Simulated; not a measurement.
Consider the formal exchange of groups at a B–N bond: `B[N](C)[ZnH]` + `C#CCC` → `BCC#C` + `C[N](C)[ZnH]`.

Program: an electronic-structure code. Geometries: PBE0-D4/def2-TZVP. ΔE: electronic, gas phase. CCSD(T)/CBS is the MP2 limit (def2-TZVPP, def2-QZVPP) plus CCSD(T) − MP2 in def2-TZVPP, frozen cores. Scalar relativity is left out up to krypton.

`B[N](C)[ZnH]`:

```xyz
10

B    -0.451   -0.944   -0.917
N     0.035    0.034   -0.065
C    -0.234    0.051    1.356
Zn    1.032    1.229   -1.064
H    -0.165   -0.863   -2.094
H    -1.135   -1.853   -0.526
H    -0.855   -0.806    1.634
H     0.690    0.002    1.941
H    -0.761    0.962    1.655
H     1.845    2.189   -1.920
```

`C#CCC`:

```xyz
10

C     1.778    0.929   -1.101
C     1.057    0.232   -0.441
C     0.162   -0.595    0.351
C    -1.267   -0.059    0.383
H     2.423    1.543   -1.684
H     0.171   -1.612   -0.053
H     0.557   -0.667    1.370
H    -1.903   -0.709    0.987
H    -1.295    0.945    0.811
H    -1.684   -0.007   -0.623
```

`BCC#C`:

Cartesian coordinates in Å:
```
B 0.652 -1.156 0.735
C 0.553 -0.033 -0.347
C -0.639 0.789 -0.366
C -1.634 1.460 -0.366
H 1.642 -1.830 0.748
H -0.215 -1.357 1.529
H 0.703 -0.519 -1.323
H 1.453 0.593 -0.242
H -2.516 2.055 -0.368
```

`C[N](C)[ZnH]`:

```xyz
11

C    -1.237    0.393   -0.229
N     0.170    0.162   -0.052
C     0.443   -1.148    0.472
Zn    1.453    1.382   -0.446
H    -1.432    1.392   -0.628
H    -1.689   -0.331   -0.927
H    -1.792    0.307    0.721
H     0.070   -1.944   -0.193
H     1.517   -1.312    0.603
H    -0.032   -1.306    1.454
H     2.529    2.406   -0.777
```

| level | ΔE (kJ/mol) |
| --- | --- |
| CCSD/def2-TZVPP | 193.7 |
| SCS-MP2/def2-QZVPP | 193.1 |

What does CCSD(T)/CBS give? (Best estimate.)

The program gave: +192.7 kJ/mol. The listed levels differ from it by 1.0, 0.4 kJ/mol.

Largest T1 diagnostic among the species: 0.016.

In def2-TZVPP, CCSD(T) changes the Hartree–Fock value by +9.6 kJ/mol (the triples alone add +2.3 kJ/mol) and MP2 by +10.4 kJ/mol.

Wall times of runs on species here (9 to 11 atoms): PBE0-D4/def2-TZVPP single point (4 runs), 1.3 to 2.6 s each; MP2/def2-QZVPP single point (2 runs), 10 to 11 s each; PBE0-D4/def2-TZVP relaxation (4 runs), 8.5 to 20 s each; CCSD(T)/def2-TZVPP single point (2 runs), 21 to 36 s each; PBE0-D4/def2-TZVP vibrational analysis (3 runs), 53 s to 2 min each. They ran on 2 to 4 threads of various AMD EPYC, Arm Neoverse and Intel Xeon processors. The hosts were shared with other jobs. The program was a development build.
